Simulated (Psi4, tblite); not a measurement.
Two rigid molecules brought together: C3H6O ··· H2Se (SMILES CC(C)=O and [SeH2]). Monomers: optimised at B3LYP-D3(BJ) (def2-TZVP), held rigid. Orientation: lowest of the rigid-body minima from ten starts at GFN2-xTB. R is the distance of the centres of mass, along which the second monomer moves.

- GFN2-xTB (tblite)
- SAPT0/jun-cc-pVDZ, frozen core (Psi4)

Interaction energies in kJ/mol; the last columns give the difference from SAPT0:

```csv
R / Å,GFN2-xTB,SAPT0/jun-cc-pVDZ,GFN2-xTB − SAPT0/jun-cc-pVDZ
3.25,-5.67,51.92,-57.59
3.48,-29.12,12.77,-41.89
3.67,-33.28,-1.98,-31.30
3.83,-31.30,-7.65,-23.65
4.09,-24.17,-10.22,-13.94
4.35,-16.92,-9.35,-7.57
4.65,-10.52,-7.31,-3.22
5.16,-4.46,-4.31,-0.14
5.89,-1.41,-2.00,0.59
6.85,-0.36,-0.82,0.45
8.17,-0.03,-0.28,0.25
```

GFN2-xTB is furthest from SAPT0/jun-cc-pVDZ at 3.25 (-57.59 kJ/mol, below); its mean absolute difference over the points is 16.42 kJ/mol.
